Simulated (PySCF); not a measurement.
An unknown is described by computed data only.

Formula: C5H7NO3Si.

* 1H NMR: chemical shifts (computed TMS as zero) by class: 8.34 (1 H), 5.14 (3 H), 2.75 (3 H) ppm [GIAO PBE0/pcSseg-1]
* NMR, other nuclei: isotropic shieldings of nuclei other than C and H, by class: -166 (1 N), -347 (1 O), -34 (1 O), 280 (1 O), 384 (1 Si) ppm [GIAO PBE0/pcSseg-1]
* 13C NMR: chemical shifts (computed TMS as zero) by class: 196.0 (1 C), 156.6 (1 C), 149.5 (1 C), 148.7 (1 C), 31.1 (1 C) ppm [GIAO PBE0/pcSseg-1]
* Rotational structure: rotational constants A, B, C: 1.808, 0.839, 0.579 GHz [GFN2-xTB]
* Dipole: 2.74 D [PBE0/pcSseg-1]

Electronic properties: PySCF, gas phase, density fitting. Levels stand in brackets. Isolated species at its GFN2-xTB geometry (one conformer only). NMR values are class means; diastereotopic atoms form classes of their own.

Task: Propose a structure and show how it fits.

Result: Numbering: `[CH3:1][C:2](=[O:3])[c:4]1[n:5][o:6][cH:7][c:8]1[O:9][SiH3:10]`. Its formula, C5H7NO3Si, gives 4 degrees of unsaturation: 1 ring and 3 π bonds in the structure found (Kekulé form). 5 carbons fall into 5 classes; from least to most shielded: ketone carbonyl carbon [C2] (196.0 ppm), substituted aromatic carbon [C4] (156.6 ppm), aromatic carbon bearing oxygen [C8] (149.5 ppm), aromatic CH next to a ring oxygen [C7] (148.7 ppm), methyl carbon next to a carbonyl [C1] (31.1 ppm). Hydrogen classes from least to most shielded: 1 H on an aromatic CH next to a ring oxygen, C7 (8.34 ppm), 3 H on an oxygen-bound silicon, Si10 (5.14 ppm), 3 H on a methyl carbon next to a carbonyl, C1 (2.75 ppm, a mean of values up to 0.9 ppm apart in this geometry). The other shieldings belong to: -166 ppm, pyridine-type nitrogen [N5]; -347 ppm, ketone oxygen [O3]; -34 ppm, ring oxygen [O6]; 280 ppm, silyl ether oxygen [O9]; 384 ppm, oxygen-bound silicon [Si10]. The optimised geometry has point group Cs and is an asymmetric top. Structure: `CC(=O)c1nocc1O[SiH3]`. Computed isomers that give other values at the same levels: `C=C[C@H](O[SiH2]C#N)C(=O)O` (13C chemical shifts (computed TMS as zero) by class: 182.3 (1 C), 139.6 (1 C), 127.8 (1 C), 125.0 (1 C), 75.9 (1 C) ppm); `O=CO[Si@@H](O)n1cccc1` (13C chemical shifts (computed TMS as zero) by class: 167.1 (1 C), 124.3 (2 C), 118.1 (2 C) ppm); `C#CC(=O)O[Si@@H](C)NC=O` (13C chemical shifts (computed TMS as zero) by class: 168.7 (1 C), 156.7 (1 C), 83.9 (1 C), 80.0 (1 C), 1.6 (1 C) ppm). The assignments are read from this structure; whether some other isomer fits the data as well wasn't checked.

Shape of the structure used: `[CH3:1][C:2](=[O:3])[c:4]1[n:5][o:6][cH:7][c:8]1[O:9][SiH3:10]`: C1–C2–C4–N5 0°, C7–C8–O9–Si10 0°.

Run times: 4 timed runs behind this (PBE0/pcSseg-1 NMR shielding; inputs of 17 atoms) took 74 to 94 s of wall time each, on one thread of Arm Neoverse N1. The hosts were shared, so the times are rough.
